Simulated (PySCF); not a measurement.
## Substituent chemical shifts

Parent skeleton `[F:1][CH:2]1[CH:3]=[CH:4][CH2:5][O:6][CH2:7]1`; one hydrogen on atom 4 is replaced by X. Hydrogens on one atom are averaged.

Theoretical values (PySCF 2.14): geometry from GFN2-xTB, PBE0/pcSseg-1 with gauge-including orbitals. Equivalent nuclei averaged, non-relativistic, one conformer, no solvent.

Chemical shifts δ = σref − σ; 19F (σref 170.95) against CFCl3; 13C (σref 186.93), 1H (σref 31.72) against TMS; 17O (σref 336.08) against H2O, all at this level.

Task: Give δ (ppm) for X = OSiH3, CH2Cl, F, CONH2, isopropenyl, OCH3, Cl, ethynyl, CH3.

Result: 
```csv
X,SMILES,F1,C2,C3,C4,C5,O6,C7,H(C2),H(C3)
OSiH3,F[C@H]1C=C(O[SiH3])COC1,-224.7,87.0,112.8,157.4,66.8,23.2,70.7,5.50,5.69
CH2Cl,F[C@H]1C=C(CCl)COC1,-230.8,86.1,135.7,146.2,70.2,21.6,70.0,5.28,6.41
F,FC1=C[C@H](F)COC1,-226.8,86.7,111.8,170.7,67.1,23.0,70.7,5.50,5.89
CONH2,NC(=O)C1=C[C@@H](F)COC1,-194.5,84.2,129.0,151.8,68.8,16.8,72.6,4.80,6.52
isopropenyl,C=C(C)C1=C[C@@H](F)COC1,-226.8,87.1,131.7,146.4,70.4,27.5,71.2,5.48,6.25
OCH3,COC1=C[C@@H](F)COC1,-221.4,87.5,99.1,166.5,69.5,26.4,71.7,5.52,4.89
Cl,F[C@@H]1C=C(Cl)COC1,-189.0,86.2,128.3,153.1,72.0,32.6,72.4,4.87,6.40
ethynyl,C#CC1=C[C@@H](F)COC1,-229.0,85.8,145.2,129.7,71.6,32.7,69.9,5.35,6.83
CH3,CC1=C[C@H](F)COC1,-227.9,86.7,130.1,145.4,72.6,30.3,70.9,5.29,6.10
```

Task: Which position responds most, and to which substituents?

Result: C3: from 99.1 ppm with OCH3 to 145.2 ppm with ethynyl.

Unscaled 19F shifts against computed CFCl3 carry errors that often reach 10 to 50 ppm. Experimental scales use liquid or dissolved standards, which lie at an offset from isolated H2O (liquid H2O: subtract about 36 ppm).

Timing: 9 timed runs behind this (PBE0/pcSseg-1 NMR shielding; inputs of 14 to 21 atoms) needed 17 to 51 s of wall time each (median 27 s), on one thread of various Arm Neoverse and Intel Xeon processors. The hosts were shared, so the times are rough.
